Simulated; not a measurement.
The numbers below are computed, except where a source is named.
Species: Ru2+. Configuration: [Kr] 4d4 5s2 (not the ground configuration). Code: a radial shooting solver on a logarithmic mesh with Libxc functionals. Model: Dirac Kohn-Sham, AM05, spin-unpolarised, spherical densities, finite nucleus; open shells are shared between the two j in proportion to 2j + 1; Fermi nuclear charge, rms radius 4.4809 fm.

Normalised radial functions P(r) = r R(r) (large component), r in bohr:

r	4s1/2	5p1/2	5p3/2
0.001518	0.0576	0.0008	0.0003
0.002339	0.0834	0.0016	0.0008
0.003603	0.1183	0.0030	0.0018
0.005549	0.1621	0.0059	0.0041
0.008548	0.2098	0.0116	0.0089
0.01317	0.2462	0.0228	0.0188
0.02028	0.2394	0.0431	0.0377
0.03124	0.1417	0.0754	0.0690
0.04812	-0.0773	0.1148	0.1093
0.07412	-0.3414	0.1345	0.1337
0.1133	-0.3881	0.0827	0.0904
0.1745	0.0387	-0.0693	-0.0558
0.2687	0.5993	-0.2026	-0.1976
0.4139	0.3380	-0.0831	-0.0987
0.6376	-0.7257	0.2423	0.2236
0.9821	-1.1460	0.2804	0.2918
1.513	-0.5704	-0.1928	-0.1568
2.33	-0.0999	-0.6372	-0.6190
3.589	-0.0046	-0.5335	-0.5456
5.529	0.0000	-0.1678	-0.1801
8.516	0.0000	-0.0153	-0.0174

4s1/2: eigenvalue -105.34 eV, 3 radial nodes at r = 0.0423, 0.170, 0.481 bohr, <r> = 1.01 bohr, 90 % of the charge inside 1.46 bohr. 5p1/2 (empty): eigenvalue -16.142 eV, 3 radial nodes at r = 0.147, 0.465, 1.31 bohr, <r> = 3.00 bohr, 90 % of the charge inside 4.35 bohr. 5p3/2 (empty): eigenvalue -15.695 eV, 3 radial nodes at r = 0.152, 0.478, 1.34 bohr, <r> = 3.06 bohr, 90 % of the charge inside 4.44 bohr.

Cost: the calculation behind this needed 0.14 s on one thread (processor not recorded).
